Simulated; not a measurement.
Species: Rf12+. Configuration: [Rn] 5f6 (the NIST ground configuration).

All-electron calculation, scalar-relativistic Kohn-Sham, LDA (Slater exchange, VWN5 correlation), spin-polarised, spherical densities, finite nucleus; open shells are filled with parallel spins first (spin-orbit coupling, left out, can overturn this in heavy ions); Fermi nuclear charge, rms radius 5.95 fm (estimated from 0.836 A^(1/3) + 0.57 fm). Program: a radial shooting solver on a logarithmic mesh with Libxc functionals.

Energy parts (hartree):
total: -38398.4492
kinetic: 48020.8045
electron-nucleus: -99046.8681
Hartree: 13192.0341
exchange-correlation: -564.4197

Orbitals (lengths in bohr, moments of r in powers of bohr; r(90%) holds 90 % of the orbital's charge):
| orbital | occ. | eigenvalue (hartree) | r(90%) | <1/r> | <r^2> |
|---|---|---|---|---|---|
| 1s up | 1 | -5798.032 | 0.0212 | 156.1 | 0.0001814 |
| 1s down | 1 | -5798.033 | 0.0212 | 156.1 | 0.0001814 |
| 2s up | 1 | -1146.629 | 0.0742 | 36.89 | 0.002663 |
| 2s down | 1 | -1146.626 | 0.0742 | 36.89 | 0.002663 |
| 2p up | 3 | -905.8926 | 0.0752 | 28.35 | 0.002578 |
| 2p down | 3 | -905.8888 | 0.0752 | 28.35 | 0.002578 |
| 3s up | 1 | -307.2223 | 0.180 | 13.38 | 0.01715 |
| 3s down | 1 | -307.1699 | 0.180 | 13.39 | 0.01715 |
| 3p up | 3 | -242.1691 | 0.194 | 11.04 | 0.01950 |
| 3p down | 3 | -242.1133 | 0.194 | 11.04 | 0.01950 |
| 3d up | 5 | -196.1354 | 0.184 | 10.07 | 0.01646 |
| 3d down | 5 | -196.0892 | 0.183 | 10.07 | 0.01646 |
| 4s up | 1 | -90.19117 | 0.374 | 5.878 | 0.07718 |
| 4s down | 1 | -90.15309 | 0.374 | 5.877 | 0.07718 |
| 4p up | 3 | -69.03305 | 0.414 | 4.965 | 0.09385 |
| 4p down | 3 | -68.99727 | 0.414 | 4.966 | 0.09381 |
| 4d up | 5 | -51.49735 | 0.437 | 4.470 | 0.1011 |
| 4d down | 5 | -51.45756 | 0.437 | 4.471 | 0.1011 |
| 4f up | 7 | -34.25422 | 0.435 | 4.131 | 0.09362 |
| 4f down | 7 | -34.19972 | 0.434 | 4.132 | 0.09350 |
| 5s up | 1 | -28.05571 | 0.733 | 2.767 | 0.3040 |
| 5s down | 1 | -27.90391 | 0.732 | 2.775 | 0.3030 |
| 5p up | 3 | -21.06120 | 0.836 | 2.340 | 0.3917 |
| 5p down | 3 | -20.88171 | 0.835 | 2.345 | 0.3908 |
| 5d up | 5 | -14.76655 | 0.955 | 2.012 | 0.4993 |
| 5d down | 5 | -14.57580 | 0.955 | 2.014 | 0.4993 |
| 5f up | 6 | -8.78204 | 1.17 | 1.635 | 0.7112 |
| 5f down | 0 | -8.59824 | 1.18 | 1.629 | 0.7192 |
| 6s up | 1 | -10.35712 | 1.42 | 1.334 | 1.159 |
| 6s down | 1 | -10.22286 | 1.43 | 1.323 | 1.173 |
| 6p up | 3 | -8.16676 | 1.65 | 1.121 | 1.560 |
| 6p down | 3 | -8.07085 | 1.66 | 1.109 | 1.583 |
| 6d up | 0 | -6.09764 | 1.97 | 0.9329 | 2.189 |
| 6d down | 0 | -6.03693 | 1.98 | 0.9225 | 2.226 |
| 7s up | 0 | -5.21891 | 2.51 | 0.7334 | 3.684 |
| 7s down | 0 | -5.18533 | 2.52 | 0.7297 | 3.723 |

The highest occupied level is 6p down at -219.62 eV. The configuration is held as typed, so some empty levels lie below it. For comparison, the ionisation energy in NIST's Atomic Spectra Database is 244 eV (theoretical). In exact Kohn-Sham theory the highest level is minus the ionisation energy, but local and semilocal functionals leave it too shallow, through self-interaction and a potential that decays too fast; potentials with the right tail come closer. The density falls to 0.001 e/bohr^3 at r = 2.44 bohr. Spin moment in Bohr magnetons: 6. The spin density at the nucleus is -42.9 e/bohr^3 (1s 0.0, 2s -13.8, 3s -55.3, 4s 36.7, 5s -154.5, 6s 144.0).

Timing: the run behind this took 0.35 s (wall time) on one thread (processor not recorded).
